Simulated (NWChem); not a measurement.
|  | SMILES | formula | geometry optimised at |
|---|---|---|---|
| A | FC(F)(F)B | CH2BF3 | PBE0/def2-SVP |
| B | [SiH3][MoH5] | MoSiH8 | PBE0/def2-SVP |
| C | [Pb]([OH])[Cl] | PbHOCl, singlet | PBE-D3(BJ)/def2-SVP |
| D | [F][Sn][I] | SnIF, singlet | PBE0/def2-SVP |

Problem. Rank by dipole moment, lowest first, as NWChem gives it at PBE/def2-SVP; def2 core potentials past Kr. Flexible species stand in one conformer each, which need not be the lowest.

Solution. A (1.35 D), B (2.36 D), D (2.93 D), C (4.87 D)
